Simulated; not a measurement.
Someone proposes this structure and relaxes it. C2H8Cl2Si2 (intended: SMILES CC[Si]([SiH3])(Cl)Cl), positions of Si3 and Cl5 exchanged.

```xyz
14

C     -1.5590    -0.7811    -0.6195
C     -1.1230    -0.1653     0.7043
Si     0.8106     1.8531     2.3308
Si     2.1010    -0.0867    -0.3095
Cl     0.3214     1.0111     0.4779
Cl    -0.1992     2.5408    -0.8547
H     -0.7317    -1.3731    -1.0644
H     -1.8717     0.0109    -1.3324
H     -2.4212    -1.4585    -0.4450
H     -0.8215    -0.9704     1.4070
H     -1.9720     0.3958     1.1482
H      1.7860    -0.6425    -1.6336
H      3.2344     0.8428    -0.4235
H      2.4461    -1.1769     0.6145
```
Charge 0, spin multiplicity 1.

The numbers are results of PBE0/def2-TZVP, restricted, not measurements.

After 71 energy evaluations the energy has fallen by 8.61 eV and it rearranges. Against the start: No longer counted as bonds: Si4–Cl5 (2.23 → 3.36 Å), Cl5–Cl6 (2.09 → 3.46 Å). Newly counted as bonds: Si3–Si4 (3.52 → 2.40 Å), Si3–Cl6 (3.41 → 2.13 Å). The end point (C1): minimum.

Final geometry:
Distances (Å): C1–C2 1.503, C1–H7 1.091, C1–H8 1.091, C1–H9 1.094, C2–Cl5 1.813, C2–H10 1.089, C2–H11 1.089, Si3–Si4 2.403, Si3–Cl5 2.477, Si3–Cl6 2.129, Si4–H12 1.491, Si4–H13 1.493, Si4–H14 1.492; angles (°): C2–C1–H7 111.5, C2–C1–H8 111.1, C2–C1–H9 108.6, H7–C1–H8 108.8, H7–C1–H9 108.4, H8–C1–H9 108.4, C1–C2–Cl5 111.1, C1–C2–H10 113.4, C1–C2–H11 113.0, Cl5–C2–H10 104.3, Cl5–C2–H11 104.3, H10–C2–H11 110.1, Si4–Si3–Cl5 87.1, Si4–Si3–Cl6 95.4, Cl5–Si3–Cl6 97.0, Si3–Si4–H12 106.6, Si3–Si4–H13 111.9, Si3–Si4–H14 114.8, H12–Si4–H13 107.4, H12–Si4–H14 107.9, H13–Si4–H14 107.9, C2–Cl5–Si3 102.0.

Another start of this set ends 3.17 eV lower at this level (the intended structure, SMILES CC[Si]([SiH3])(Cl)Cl; C1). Bonds are judged by distance (1.2 times the sum of covalent radii, 1.32 for bridging hydrogen, 1.5 where pieces are held stiffly; atoms across a flat four-ring of two O, N, S or halogen bridges, and doubly bridged s-block atoms, are not joined).
